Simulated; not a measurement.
`B[SiH]([SiH3])Cl` + `BOC` → `BOC[SiH3]` + `B[SiH2]Cl` at 700 K and 1 bar (formal exchange of groups at the Si–Si bond).

Calculated with an electronic-structure code (gas phase, PBE0-D4/def2-TZVP geometries, no zero-point term in ΔE). CBS: MP2 limit from def2 TZ/QZ plus the TZ coupled-cluster correction, frozen cores. One conformer a species, not always the lowest.

```
           species  CCSD(T)/CBS energy (Eh)  H − E (kJ/mol)  S (J/(mol·K))
`B[SiH]([SiH3])Cl`              -1066.34213           228.8          491.3
             `BOC`               -141.04597           216.3          339.4
       `BOC[SiH3]`               -431.31867           280.5          436.6
       `B[SiH2]Cl`               -776.05948           156.8          388.5
```

H − E and S are ideal-gas, rigid-rotor, harmonic terms from PBE0-D4/def2-TZVP, for one conformer and one mirror image of each species. 1 Eh = 2625.50 kJ/mol, R = 8.31446 J/(mol·K).

Task: By hand: ΔE, ΔH, ΔS and ΔG.

Result: ΔE = (-431.31867) + (-776.05948) − (-1066.34213) − (-141.04597) = 0.00995 Eh = 26.1 kJ/mol. Δ(H − E) = 280.5 + 156.8 − 228.8 − 216.3 = -7.8, so ΔH = 18.3 kJ/mol. ΔS = 436.6 + 388.5 − 491.3 − 339.4 = -5.6 J/(mol·K). ΔG = 18.3 − 700 × (-5.6)/1000 = 22.2 kJ/mol.

Task: By hand: the equilibrium constant, and the temperature at which ΔG would vanish if ΔH and ΔS stayed fixed.

Result: log₁₀ K = −ΔG/(RT ln 10) = -1.7. ΔH and −TΔS have one sign here, so there is no such temperature. One of them is within its doubt of zero, so this could turn.

The number of gas molecules stays the same, so ΔS is small and ΔH decides. A doubt of 5 kJ/mol in ΔE shifts log₁₀ K by 0.4 here. Other conformers and mirror images would add mixing entropy, several J/(mol·K) or more a flexible species. These are equilibria of isolated gas molecules and say nothing of rates. Largest T1 diagnostic: 0.014 (customary marks: 0.02 for closed shells, 0.045 for open ones).

Wall times of runs on species here (7 to 11 atoms): PBE0-D4/def2-TZVP relaxation (4 runs), 6 to 40 s each; PBE0-D4/def2-TZVP vibrational analysis (4 runs), 28 s to 3.1 min each. They ran on 2 to 4 threads of Arm Neoverse V1 or Arm Neoverse V2. The hosts were shared, so the times are rough. The program was a development build.
